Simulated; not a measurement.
Reactions of `CB[SiH2]S`.

Program: an electronic-structure code. Geometries: PBE0-D4/def2-TZVP. ΔE: electronic, gas phase. CCSD(T)/CBS is the MP2 limit (def2-TZVPP, def2-QZVPP) plus CCSD(T) − MP2 in def2-TZVPP, frozen cores. This one scheme is used for every species. DFT in def2-TZVPP. For Se outer-core shells are correlated without core-valence functions, which leaves a few kJ/mol of doubt a bond. Scalar relativity is left out up to krypton. Each species was taken in one conformer, which may not be the lowest. Close contacts that the SMILES don't draw, and that count in the energies: H···Si 1.63 Å in `O[SiH]1C[SiH2]1`.

```tsv
reaction	ωB97M-V (kJ/mol)	PBE-D4 (kJ/mol)	r2SCAN-D4 (kJ/mol)
`CB[SiH2]S` + `C[SeH]` → `C[Se][SiH2]S` + `BC`	-85	-77	-82
`CB[SiH2]S` + `O[SiH2][SiH3]` → `CBO[SiH2][SiH3]` + `[SiH3]S`	-161	-145	-155
`CB[SiH2]S` + `CSC` → `CBCSC` + `[SiH3]S`	-28	-18	-23
`CB[SiH2]S` + H₂O → `CBO` + `[SiH3]S`	-168	-154	-163
`CB[SiH2]S` + `NC([SiH3])[SiH2]Cl` → `CB[SiH2][SiH2]Cl` + `NC([SiH3])S`	95	77	88
`CB[SiH2]S` + `O[SiH]1C[SiH2]1` → `O[SiH2]S` + `CB[SiH]1C[SiH2]1`	-83	-104	-104
```

(1) Give the CCSD(T)/CBS values in the same order. (Best estimate.)

Largest T1 diagnostic: 0.014, for `O[SiH]1C[SiH2]1`.

## Answers

(1) The calculation gave: -86, -157, -25, -159, 90, -95 kJ/mol.

Wall times of runs on species here (3 to 14 atoms): PBE-D4/def2-TZVPP single point (17 runs), 0.25 to 3.9 s each on 2 to 4 threads; CCSD(T)/def2-TZVPP single point (17 runs), 0.3 s to 18 min each on 2 to 4 threads, plus one NVIDIA H100 GPU for one of the runs. They ran on various AMD EPYC and Arm Neoverse processors (where recorded). Some hosts and some GPUs were shared with other jobs. The program was a development build.
